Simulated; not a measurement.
A nudged elastic band was laid between two geometries of Cl2HInO + H2 (7 atoms, charge 0, multiplicity 1).

All numbers below come from RKS PBE-D4/def2-SVP.

```
movable images  : 5
climbing image  : yes
spring          : 5.0 eV/Å²
optimiser       : quadratic models (default)
start path      : through a guess of the saddle point
force threshold : 0.03 eV/Å
iteration limit : 60
end points      : relaxed
```

First end point:

```xyz
7
Properties=species:S:1:pos:R:3
In -0.003 -0.225 0.126
O 0.023 -0.497 2.121
H -0.901 -0.502 2.443
Cl 2.000 -0.323 -1.085
Cl -2.029 0.101 -1.032
H 0.423 2.486 0.841
H 0.353 2.043 1.470
```

Last end point:

```xyz
7
Properties=species:S:1:pos:R:3
In 0.315 0.825 -0.205
O 0.021 0.076 2.024
H -0.868 -0.301 1.796
Cl 1.945 -0.694 -0.996
Cl -1.906 -0.135 -0.332
H 0.523 2.529 -0.075
H -0.163 0.784 2.673
```

What changes between the two ends?

Bonds broken: H6–H7. Bonds formed: In1–H6, O2–H7. Cl2HInO + H2 becomes Cl2H3InO.

Give the energies along the band, and the barrier.

It converged. The highest image is number 2 of 0 to 6, 0.54 eV above the first end and 1.43 eV above the last; the last end lies 0.89 eV below the first. A vibrational analysis at the climbing image gives one clearly imaginary mode, 964i cm⁻¹: a first-order saddle point. The orbitals stay closed-shell, which can raise the energy where a bond breaks towards radicals; this wasn't checked here.

```tsv
image	path coordinate (Å)	energy (eV)	H6–H7 (Å)	In1–H6 (Å)	O2–H7 (Å)
0	0.00	0.00	0.77	2.84	2.64
1	0.62	0.11	0.79	2.54	2.01
2	1.23	0.54	0.97	2.09	1.39
3	1.83	-0.35	1.59	1.81	1.01
4	2.43	-0.69	2.29	1.74	0.98
5	3.02	-0.83	2.86	1.73	0.98
6	3.62	-0.89	3.33	1.72	0.98
```

What is the geometry of the highest image?


```xyz
7
Properties=species:S:1:pos:R:3
In 0.083 0.225 -0.068
O 0.086 0.044 2.067
H -0.747 -0.263 2.481
Cl 2.058 -0.385 -1.177
Cl -2.040 0.064 -1.069
H 0.279 2.026 0.976
H 0.148 1.373 1.675
```

What are the harmonic wavenumbers there?

964i, 85, 98, 120, 232, 338, 381, 413, 517, 722, 749, 1253, 1510, 1935, 3672 cm⁻¹.

Time of the run: 100 s on 2 threads of Arm Neoverse V1, with other jobs on the host, peak memory 0.14 GiB.
